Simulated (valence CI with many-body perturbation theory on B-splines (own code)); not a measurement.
## Which ion has this spectrum?

A relativistic CI+MBPT calculation for an atom or ion with 42 electrons gives these levels (cm⁻¹):

```
J  Parity       E     g
4    even       0  1.21
2    even   38380  1.22
0    even  137115      
3    even  741812  1.31
4    even  744486  1.19
1    even  766192  1.21
5    even  785940  1.13
6    even  788970  1.09
2    even  819215  1.01
3    even  828152  1.07
0    even  864387      
1    even  895497  1.29
4    even  898989  1.05
3    even  903254  1.06
```

The energies are calculated, and their last digits are not significant.

Task: Which is it?
A. No60+
B. Db63+
C. Md59+
D. Fm58+

Result: A. No60+, ground level (4d3/2^4 4d5/2^2) J=4.

Cost: the run behind this took 21 min on one thread of Intel Xeon at 2.3 GHz. The host was shared, so the time is rough.
